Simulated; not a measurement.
`C[CH2][Mg][NH2]` + H₂ → `C[CH2][MgH]` + NH₃ at 500 K and 1 bar (hydrogenolysis of a Mg–N bond).

Isolated molecules relaxed with PBE0-D4/def2-TZVP; ΔE leaves out vibrations. CCSD(T)/CBS adds triple-zeta CCSD(T) − MP2 to the extrapolated MP2 energy (def2 sets, frozen cores). This one scheme is used for every species. For Mg outer-core shells are correlated without core-valence functions, which leaves a few kJ/mol of doubt a bond. One conformer a species, not always the lowest.

```tsv
species	CCSD(T)/CBS energy (Eh)	H − E (kJ/mol)	S (J/(mol·K))
`C[CH2][Mg][NH2]`	-334.92798	277.2	422.9
H₂	-1.17544	41.0	145.5
`C[CH2][MgH]`	-279.57780	215.6	345.9
NH₃	-56.50880	108.2	211.8
```

H − E and S are ideal-gas, rigid-rotor, harmonic terms from PBE0-D4/def2-TZVP, for one conformer and one mirror image of each species. For small species the MP2-based limit differs from directly extrapolated CCSD(T) by up to some mEh (0.8 for H₂); such offsets cancel only in part. 1 Eh = 2625.50 kJ/mol, R = 8.31446 J/(mol·K).

Question: By hand: ΔE, ΔH, ΔS and ΔG.

Answer: ΔE = (-279.57780) + (-56.50880) − (-334.92798) − (-1.17544) = 0.01682 Eh = 44.2 kJ/mol. Δ(H − E) = 215.6 + 108.2 − 277.2 − 41.0 = 5.6, so ΔH = 49.8 kJ/mol. ΔS = 345.9 + 211.8 − 422.9 − 145.5 = -10.7 J/(mol·K). ΔG = 49.8 − 500 × (-10.7)/1000 = 55.1 kJ/mol.

Question: By hand: the equilibrium constant, and the temperature at which ΔG would vanish if ΔH and ΔS stayed fixed.

Answer: log₁₀ K = −ΔG/(RT ln 10) = -5.8. ΔH and −TΔS have one sign here, so there is no such temperature.

The number of gas molecules stays the same, so ΔS is small and ΔH decides. A doubt of 5 kJ/mol in ΔE shifts log₁₀ K by 0.5 here. Other conformers and mirror images would add mixing entropy, several J/(mol·K) or more a flexible species. Modes under 60 cm⁻¹, often nearly free rotors, make the harmonic entropy too high. These are equilibria of isolated gas molecules and say nothing of rates. Largest T1 diagnostic: 0.009 (customary marks: 0.02 for closed shells, 0.045 for open ones).

ΔS is within the doubt of such terms, so its sign, and with it that verdict, could turn.

Wall times of runs on species here (2 to 11 atoms): PBE0-D4/def2-TZVP relaxation (4 runs), 0.15 to 13 s each; PBE0-D4/def2-TZVP vibrational analysis (4 runs), 0.15 to 91 s each. They ran on 2 to 4 threads of AMD EPYC 7R13 or Arm Neoverse V2 (where recorded). Some hosts were shared, and the program was a development build.
